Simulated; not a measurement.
Trial structure: GeF2Cl2, start shape: square pyramidal with the centre at the apex.

```xyz
5

Ge    -0.0814    -0.0814     0.6728
Cl     1.9256    -0.0814    -0.2631
Cl    -0.0814     1.9256    -0.2631
F     -1.6815    -0.0814    -0.0734
F     -0.0814    -1.6815    -0.0734
```
Charge 0, spin multiplicity 1.

### Question
Describe the outcome of relaxing it with PBE0/def2-TZVP, restricted as run.

### Answer
After 8 energy evaluations the energy has fallen by 68.5 kcal/mol and the intended bonds are there, in a shape that is square planar, trans Cl/F, Cl/F. The end point (C2v): first-order saddle, 153i cm⁻¹. The lowest imaginary mode moves mainly F4, F5. The symmetry of the start probably held the run here.
Displaced along the imaginary mode, the structure relaxes by a further 47.8 kcal/mol and now the bonds are those of the previous point, in a shape that is tetrahedral (now against before: Cl–Ge 2.10 against 2.15 Å; sorted bond angles differing by up to 68°). The end point (C2v): minimum.

Final geometry:
```xyz
5

Ge    -0.0359    -0.0359     0.0043
Cl     1.8841    -0.2215     0.8278
Cl    -0.3333     1.7724    -1.0159
F     -1.1963    -0.1788     1.2454
F     -0.3187    -1.3362    -1.0618
```

Bonds are judged by distance (1.2 times the sum of covalent radii, 1.32 for bridging hydrogen, 1.5 where pieces are held stiffly; atoms across a flat four-ring of two O, N, S or halogen bridges, and doubly bridged s-block atoms, are not joined).
